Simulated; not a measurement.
The program was given this input:
Input:
```yaml
crystal:
  periodic: [false, false, false]
  atoms:
    - {symbol: F, position_ang: [-1.07551627, -0.28900724, -0.02479725]}
    - {symbol: C, position_ang: [-0.00385664, 0.44566374, 0.05107919]}
    - {symbol: F, position_ang: [1.08034257, -0.26870898, -0.03912469]}
    - {symbol: H, position_ang: [-0.00338754, 1.07247148, 1.00968852]}
    - {symbol: H, position_ang: [-0.01690937, 1.27299208, -0.74086619]}
basis:
  gaussian:
    orbitals: pcseg-1.json
total_charge: 1
magnetization: {spin_polarized: true, initial_magnetization: 1}
correlation: {method: ccsd_t}
```
The basis file holds pcseg-1 in the JSON format of the Basis Set Exchange.

Q: What is the computed MP2 correlation energy (CCSD(T)/pcseg-1 run with an electronic-structure code)?

A: -0.5080 Eh

Q: Give the T1 diagnostic at the level CCSD(T)/pcseg-1.

A: 0.025

Q: Predict the SCF-reference <S^2> from CCSD(T)/pcseg-1.

A: 0.765

Q: Estimate the number of basis functions that CCSD(T)/pcseg-1 returns for this input.

A: 52

Q: Estimate the total energy that CCSD(T)/pcseg-1 returns for this input.

A: -237.889525 Ha

Q: What coupled-cluster correlation energy (without the perturbative part) does CCSD(T)/pcseg-1 give?

A: -0.5167 Eh

Q: Roughly what does it cost on one core?

A: roughly 10 core-seconds.
